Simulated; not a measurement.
Reaction (isomerisation): `C/C=[CH]/[GeH3]` → `C=C[CH2][GeH3]`

Isolated molecules relaxed with PBE0-D4/def2-TZVP; ΔE leaves out vibrations. CCSD(T)/CBS is the MP2 limit (def2-TZVPP, def2-QZVPP) plus CCSD(T) − MP2 in def2-TZVPP, frozen cores. For Ge outer-core shells are correlated without core-valence functions, which leaves a few kJ/mol of doubt a bond. Scalar relativity is left out up to krypton. Each species was taken in one conformer, which may not be the lowest.

`C/C=[CH]/[GeH3]`:

Z-matrix (Å, degrees):
```
C
C 1 1.490
H 1 1.095 2 110.8
H 1 1.095 2 110.8 3 -118.0
H 1 1.091 2 111.6 3 121.0
C 2 1.330 1 125.4 3 -121.0
H 2 1.090 1 115.5 3 59.0
Ge 6 1.933 2 123.1 1 180.0
H 6 1.089 2 118.5 1 0.0
H 8 1.540 6 111.0 2 120.1
H 8 1.540 6 111.0 2 -120.2
H 8 1.539 6 108.7 2 -0.1
```

`C=C[CH2][GeH3]`:

Z-matrix (Å, degrees):
```
C
C 1 1.485
Ge 1 1.972 2 111.2
H 1 1.092 2 111.4 3 -120.3
H 1 1.094 2 111.3 3 119.1
C 2 1.328 1 125.4 3 106.3
H 2 1.089 1 115.9 3 -71.9
H 3 1.539 1 109.6 2 54.3
H 3 1.540 1 110.3 2 174.2
H 3 1.537 1 109.5 2 -65.3
H 6 1.086 2 121.5 1 1.7
H 6 1.083 2 121.4 1 -178.3
```

```csv
species,CCSD(T)/CBS(def2) energy (Eh)
`C/C=[CH]/[GeH3]`,-2195.05457
`C=C[CH2][GeH3]`,-2195.05349
```

(1) Work out ΔE.

(2) What do rigid-rotor, harmonic-oscillator terms from PBE0-D4/def2-TZVP frequencies (298.15 K, 1 bar) make of the CCSD(T)/CBS value? (Estimate.)

Largest T1 diagnostic among the species: 0.011.

Answers

(1) ΔE = (-2195.05349) − (-2195.05457) = 0.00108 Eh = +2.8 kJ/mol.

(2) The calculation gave: ΔZPE = +0.3 kJ/mol, ΔH = +2.5 kJ/mol, ΔS = -1 J/(mol·K), ΔG = +2.7 kJ/mol.

In def2-TZVPP, CCSD(T) changes the Hartree–Fock value by −3.1 kJ/mol (the triples alone add −0.1 kJ/mol) and MP2 changes it by −3.9 kJ/mol. Leaving LDA and LC-ωPBE aside and taking each functional with its dispersion term where it has one, the values, not all of them listed here, spread over 2.6 kJ/mol, from BLYP-D4 to B97M-V. At CCSD(T), def2-SVP lies +3.2 kJ/mol from the extrapolated value and def2-TZVPP +1.3 kJ/mol.

Wall times of runs on species here (12 atoms): BLYP-D4/def2-TZVPP single point (2 runs), 1.3 to 2.3 s each; PBE0-D4/def2-TZVPP single point (2 runs), 2.1 to 4.1 s each; CCSD(T)/def2-SVP single point (2 runs), 4.3 to 8 s each; MP2/def2-QZVPP single point (2 runs), 19 to 28 s each; PBE0-D4/def2-TZVP relaxation (2 runs), 21 to 27 s each; CCSD(T)/def2-TZVPP single point (2 runs), 94 s to 3.6 min each. They ran on 4 threads of Arm Neoverse V1 or Intel Xeon Platinum 8488C. The hosts were shared with other jobs. The program was a development build.
